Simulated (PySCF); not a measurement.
# Bonding in trans-Zr(NCMe)2F4

Species: trans-Zr(NCMe)2F4, C4H6F4N2Zr (singlet state).
Structure used (PBE0-D3(BJ)/def2-SVP), in Å, numbered top down from 1:
```xyz
17
C4H6F4N2Zr angstrom
Zr     0.099   -0.044    0.004
N      0.059   -0.019    2.387
C      0.011    0.000    3.537
C     -0.048    0.025    4.981
H      0.456    0.927    5.357
H      0.457   -0.863    5.388
H     -1.096    0.029    5.312
N      0.048   -0.008   -2.380
C     -0.013    0.009   -3.529
C     -0.089    0.030   -4.974
H     -0.722   -0.797   -5.324
H      0.919   -0.083   -5.398
H     -0.518    0.985   -5.311
F      1.972   -0.055    0.517
F     -1.790   -0.064    0.464
F      0.110    1.844   -0.455
F      0.117   -1.917   -0.514
```

Bond orders from the PBE0/pcSseg-1 (def2-TZVP on Zr) density (PySCF). Isolated species at its PBE0-D3(BJ)/def2-SVP geometry, gas phase. Atoms past krypton carry effective core potentials; spin–orbit coupling is left out.

(1) Set the Mayer orders of the bonds between heavy atoms beside their lengths.

(2) And the bonds to hydrogen?

(3) Sum the orders of all bonds at each heavy atom with more than one neighbour.

Answers

(1) 
```csv
bond,length (Å),Mayer order
Zr1–N2,2.383,0.203
Zr1–N8,2.384,0.202
Zr1–F14,1.943,0.893
Zr1–F15,1.944,0.890
Zr1–F16,1.943,0.891
Zr1–F17,1.943,0.892
N2–C3,1.151,2.829
C3–C4,1.446,1.058
N8–C9,1.151,2.830
C9–C10,1.446,1.058
```

(2) C–H: 0.92 to 0.93 (6 bonds).

(3) Zr1 3.971, N2 3.032, C3 3.887, C4 3.831, N8 3.032, C9 3.888, C10 3.832. Orders between atoms that aren't bonded are not in these sums.

Mayer orders depend on the basis set.

The run behind these numbers computed NMR shieldings as well. Hardware: one thread of an Intel Xeon Platinum 8259CL at 2.50 GHz, shared host with 96 logical CPUs at a one-minute load of 38. Cost: 1.9 min of wall time (grids of density and orbitals included), 1.4 GiB resident at most.
